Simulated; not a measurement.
Total energies of `O[SiH]1C[Se]1`.

```xyz
8

O     1.389   -0.827    0.850
Si    0.199   -0.530   -0.229
C    -0.934    0.836    0.180
Se    0.167    1.308   -1.473
H     2.176   -1.285    0.553
H    -0.307   -1.775   -0.844
H    -0.697    1.491    1.012
H    -1.993    0.783   -0.049
```

The species carries charge 0 and has multiplicity 1. Correlated methods include outer-core shells of Se, which these sets cover unevenly. Scalar relativity is left out up to krypton. Geometry: relaxed with PBE0-D4/def2-TZVP. It is one conformer, not always the lowest. Basis def2-TZVPP.

RPA on PBE orbitals: Hartree–Fock energy of these orbitals -2803.89232 Eh, correlation -1.25564 Eh (frozen core).

| functional | energy without D4 (Eh) | D4 term (kJ/mol) |
| --- | --- | --- |
| r2SCAN0 | -2806.77274 | -5.0 |
| CAM-B3LYP | -2806.97509 | -15.9 |

Task: Give the same for LDA (SPW92), PBE, revPBE, BLYP, r2SCAN, B97M-V, PBE0, B3LYP, r2SCANh, HSE06 (plane-wave form), BHLYP, LC-ωPBE, ωB97X-V, ωB97M-V, B2PLYP, PBE-QIDH. (Best estimate.)

Result: Computed: 
```
             functional  energy without D4 (Eh)  D4 term (kJ/mol)
            LDA (SPW92)             -2801.40518                 –
                    PBE             -2806.25203             -18.5
                 revPBE             -2806.59850             -52.4
                   BLYP             -2806.89303             -40.7
                 r2SCAN             -2806.79968              -4.1
                 B97M-V             -2806.36221                 –
                   PBE0             -2806.36190             -15.6
                  B3LYP             -2806.95116             -30.3
                r2SCANh             -2806.78843              -4.5
HSE06 (plane-wave form)             -2806.35282             -14.6
                  BHLYP             -2806.81788             -25.1
                LC-ωPBE             -2806.40209                 –
                ωB97X-V             -2806.58944                 –
                ωB97M-V             -2806.69783                 –
                 B2PLYP             -2806.31196                 –
               PBE-QIDH             -2805.94526                 –
```

B3LYP takes the VWN-RPA correlation (the form of Gaussian; ORCA's B3LYP/G). HSE06 is the plane-wave form, built on full-range PBE exchange. The double hybrids freeze the cores in their second-order part.

LC-ωPBE has ω = 0.4 bohr⁻¹.

Wall times of runs on this molecule (8 atoms): LC-wPBE/def2-TZVPP single point, 2.1 s; PBE0-D4/def2-TZVPP single point, 2.5 s; wB97X-V/def2-TZVPP single point, 6.5 s; wB97M-V/def2-TZVPP single point, 9 s; PBE0-D4/def2-TZVP relaxation, 25 s; PBE0-D4/def2-TZVP vibrational analysis, 93 s. They ran on 4 threads of Arm Neoverse V1. The hosts were shared with other jobs. The program was a development build.
